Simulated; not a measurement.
Effect of the nuclear size on the seaborgium ion Sg+, [Rn] 5f14 6d3 7s2. Method: Dirac Kohn-Sham, exchange-only LDA, spin-unpolarised, spherical densities, finite nucleus; open shells fill j = l - 1/2 first; Fermi nuclear charge, rms radius 5.97 fm; computed with a radial shooting solver on a logarithmic mesh with Libxc functionals. The rms radius is varied about that value; shifts are against it.

[
 {"rms radius (fm)": "5.0119", "total energy shift (eV)": "-436", "density at nucleus (e/bohr^3)": "2.349e+07", "1s1/2 shift (meV)": "-160000", "2s1/2 shift (meV)": "-31700", "6s1/2 shift (meV)": "-128", "6p1/2 shift (meV)": "-7.37", "7s1/2 shift (meV)": "-12.2", "6d3/2 shift (meV)": "7.27", "7p1/2 (empty) shift (meV)": "1.70"},
 {"rms radius (fm)": "5.4296", "total energy shift (eV)": "-247", "density at nucleus (e/bohr^3)": "2.203e+07", "1s1/2 shift (meV)": "-90600", "2s1/2 shift (meV)": "-17900", "6s1/2 shift (meV)": "-72.3", "6p1/2 shift (meV)": "-4.20", "7s1/2 shift (meV)": "-6.91", "6d3/2 shift (meV)": "4.12", "7p1/2 (empty) shift (meV)": "0.964"},
 {"rms radius (fm)": "5.9666", "total energy shift (eV)": "0", "density at nucleus (e/bohr^3)": "2.043e+07", "1s1/2 shift (meV)": "0.000", "2s1/2 shift (meV)": "0.000", "6s1/2 shift (meV)": "0.000", "6p1/2 shift (meV)": "0.000", "7s1/2 shift (meV)": "0.000", "6d3/2 shift (meV)": "0.000", "7p1/2 (empty) shift (meV)": "0.000"},
 {"rms radius (fm)": "6.3007", "total energy shift (eV)": "156", "density at nucleus (e/bohr^3)": "1.956e+07", "1s1/2 shift (meV)": "57300", "2s1/2 shift (meV)": "11300", "6s1/2 shift (meV)": "45.6", "6p1/2 shift (meV)": "2.68", "7s1/2 shift (meV)": "4.36", "6d3/2 shift (meV)": "-2.60", "7p1/2 (empty) shift (meV)": "-0.607"},
 {"rms radius (fm)": "6.9332", "total energy shift (eV)": "456", "density at nucleus (e/bohr^3)": "1.811e+07", "1s1/2 shift (meV)": "167000", "2s1/2 shift (meV)": "33100", "6s1/2 shift (meV)": "133", "6p1/2 shift (meV)": "7.87", "7s1/2 shift (meV)": "12.7", "6d3/2 shift (meV)": "-7.61", "7p1/2 (empty) shift (meV)": "-1.77"}
]

Slopes of the eigenvalues against <r^2> in GHz/fm^2, as finite differences over the two radii next to the reference (eigenvalue slopes, not the field-shift constants of lines): 1s1/2 3500000, 2s1/2 692000, 6s1/2 2790, 6p1/2 163, 7s1/2 267, 6d3/2 -159, 7p1/2 (empty) -37.2.

Cost: 5 timed runs behind this took 0.21 s of wall time each, on one thread (processor not recorded).
